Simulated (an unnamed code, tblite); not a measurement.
Complexes of Cu with 10 d electrons: gap (eV) at several levels, gas phase, relaxed structures; the unnamed code, xTB through tblite. Names give formal oxidation states. A dash marks a value that wasn't run or was left out as unsound. The structures are stationary points that may keep the symmetry of their start.

```
                 species    state             geometry  GFN1-xTB  GFN2-xTB  PBE-D4/def2-SVP  PBE-D4/def2-TZVP  r2SCAN-D4/def2-TZVPD  PBE0-D4/def2-TZVPD
  Cu(C2H4)(CN) (C3H4CuN)  singlet   r2SCAN-D4/def2-SVP      2.42      1.90             3.08              3.14                  3.43                5.49
Cu(NCMe)(SMe) (C3H6CuNS)  singlet   r2SCAN-D4/def2-SVP      1.95      1.13             2.09              2.16                     –                4.00
   [Cu(PH3)2]+ (CuP2H6⁺)  singlet      PBE-D4/def2-SVP      4.22      4.38             4.97              4.80                     –                   –
 Cu(NCMe)(OH) (C2H4CuNO)  singlet   r2SCAN-D4/def2-SVP      2.25      2.04             2.59              2.85                  3.26                5.09
      Cu(C2H4)H (C2H5Cu)  singlet  r2SCAN-D4/def2-TZVP      2.68      2.15             2.71              2.67                  2.92                4.59
  Cu(CO)(SMe) (C2H3CuOS)  singlet   r2SCAN-D4/def2-SVP      1.69      0.95             1.73              1.79                  2.10                3.50
```

Estimate the rows for Cu(NH3)F (CuNFH3) (singlet, PBE-D4/def2-TZVP geometry); Cu(CNMe)H (C2H4CuN) (singlet, PBE0-D4/def2-SVP geometry); Cu(PF3)H (CuPHF3) (singlet, PBE0-D4/def2-SVP geometry).


```
            species    state          geometry  GFN1-xTB  GFN2-xTB  PBE-D4/def2-SVP  PBE-D4/def2-TZVP  r2SCAN-D4/def2-TZVPD  PBE0-D4/def2-TZVPD
  Cu(NH3)F (CuNFH3)  singlet  PBE-D4/def2-TZVP      4.73      6.88             2.93              3.32                  3.87                5.33
Cu(CNMe)H (C2H4CuN)  singlet  PBE0-D4/def2-SVP      2.45      1.43             3.12              3.12                  3.34                4.92
  Cu(PF3)H (CuPHF3)  singlet  PBE0-D4/def2-SVP      3.05      2.98             3.43              3.31                  3.46                4.99
```

Over the 7 species that have every level, the mean is 2.75 at GFN1-xTB, 2.62 at GFN2-xTB, 2.80 at PBE-D4/def2-SVP, 2.89 at PBE-D4/def2-TZVP, 3.20 at r2SCAN-D4/def2-TZVPD, 4.84 at PBE0-D4/def2-TZVPD. Orbital gaps grow with the share of exact exchange and aren't one observable across functionals.

Timing: runs behind this (inputs of 6 to 12 atoms), on various AMD EPYC, Arm Neoverse and Intel Xeon processors. Of these: PBE0-D4/def2-TZVP single point in the unnamed code (9 runs, 6 to 12 atoms), 1.1 to 7 s each on 4 threads; PBE-D4/def2-TZVP relaxation in the unnamed code (6 atoms), 3.8 s on 4 threads; PBE0-D4/def2-TZVPD single point in the unnamed code (16 runs, 6 to 12 atoms), 1.6 to 49 s each on 4 threads; r2SCAN-D4/def2-TZVP relaxation in the unnamed code (8 atoms), 12 s on 4 threads; PBE0-D4/def2-SVP relaxation in the unnamed code (2 runs, 6 to 8 atoms), 7 to 37 s each on 4 threads. Each time covers all that its run computed. The hosts were shared, so the times are rough. The unnamed code was a development build.
